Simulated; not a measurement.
`FCC=[Se]` → `FC=[Se]` + `[CH2]` (triplet) at 298.15 K and 1 bar (formal loss of a carbene).

Isolated molecules relaxed with PBE0-D4/def2-TZVP; ΔE leaves out vibrations. CBS: MP2 limit from def2 TZ/QZ plus the TZ coupled-cluster correction, frozen cores. This one scheme is used for every species. Triplets are unrestricted, without spin–orbit coupling. For Se outer-core shells are correlated without core-valence functions, which leaves a few kJ/mol of doubt a bond. Scalar relativity is left out up to krypton. One conformer a species, not always the lowest.

| species | CCSD(T)/CBS energy (Eh) | H − E (kJ/mol) | S (J/(mol·K)) |
| --- | --- | --- | --- |
| `FCC=[Se]` | -2578.36004 | 135.3 | 302.1 |
| `FC=[Se]` | -2539.10585 | 58.1 | 270.5 |
| `[CH2]` (triplet) | -39.09499 | 55.4 | 195.3 |

H − E and S are ideal-gas, rigid-rotor, harmonic terms from PBE0-D4/def2-TZVP, for one conformer and one mirror image of each species, with the whole ground term of open shells counted as degenerate. 1 Eh = 2625.50 kJ/mol, R = 8.31446 J/(mol·K).

Question: By hand: ΔE, ΔH, ΔS and ΔG.

Answer: ΔE = (-2539.10585) + (-39.09499) − (-2578.36004) = 0.15920 Eh = 418.0 kJ/mol. Δ(H − E) = 58.1 + 55.4 − 135.3 = -21.8, so ΔH = 396.2 kJ/mol. ΔS = 270.5 + 195.3 − 302.1 = 163.7 J/(mol·K). ΔG = 396.2 − 298.15 × (163.7)/1000 = 347.4 kJ/mol.

Question: By hand: the equilibrium constant, and the temperature at which ΔG would vanish if ΔH and ΔS stayed fixed.

Answer: log₁₀ K = −ΔG/(RT ln 10) = -60.9. ΔG = 0 at ΔH/ΔS = 2420 K.

The number of gas molecules changes by +1, which sets the sign of ΔS. A doubt of 5 kJ/mol in ΔE shifts log₁₀ K by 0.9 here. Other conformers and mirror images would add mixing entropy, several J/(mol·K) or more a flexible species. A triplet takes part, so the spin changes. These are equilibria of isolated gas molecules and say nothing of rates. Largest T1 diagnostic: 0.016 (customary marks: 0.02 for closed shells, 0.045 for open ones).

Wall-clock times of runs on species here (3 to 7 atoms): PBE0-D4/def2-TZVP relaxation (3 runs), 2.4 to 22 s each; PBE0-D4/def2-TZVP vibrational analysis (3 runs), 1.9 s to 1.8 min each. They ran on 2 threads of AMD EPYC 7R13 or Arm Neoverse V1. The hosts were shared with other jobs. The program was a development build.
